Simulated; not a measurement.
Isomers of GeC6⁺ (doublet), relaxed with PBE0-D4/def2-SVP; total energies from the program at PBE0-D4/def2-TZVP.

| isomer | description | energy (Eh) |
| --- | --- | --- |
| A | point group Cs; 5 × C–C 1.27 to 1.33 Å; 2 × C–Ge 1.98 to 2.00 Å | -2304.55422 |
| B | point group Cs; 6 × C–C 1.31 to 1.45 Å; 2 × C–Ge 1.96 to 2.00 Å | -2304.57008 |
| C | point group Cs; 7 × C–C 1.25 to 1.50 Å; 1 × C–Ge 1.87 Å | -2304.53240 |

The isomers come from a short search, and lower ones may exist.

Task: Work out the relative energies (1 Eh = 2625.5 kJ/mol) and the Boltzmann populations at 1200 K from electronic energies alone (R = 8.314 J/mol/K).

Result: ΔE: A 41.6, B 0.0, C 98.9 kJ/mol. RT = 9.98 kJ/mol. Factors exp(−ΔE/RT): A 0.0155, B 1, C 4.97e-05; sum 1.016. Populations: A 1.5 %, B 98.5 %, C 0.0 %. Zero-point energy, vibrational entropy and symmetry numbers are left out and can shift these; an error of 4 kJ/mol changes a ratio by a factor of 1.5. Over the other density-functional and correlated levels in def2 sets, the gap between B and A ranges from 16 to 29 kJ/mol.

Timing: 3 timed runs behind this (PBE0-D4/def2-TZVP single point; inputs of 7 atoms) needed 9.5 to 12 s of wall time each, on 4 threads of Arm Neoverse V1. Launch command: `dft run in.yaml --threads 4 --pin off --events-out ev --progress --plain --max-ram 4787MiB`. The hosts were shared, and the program was a development build.
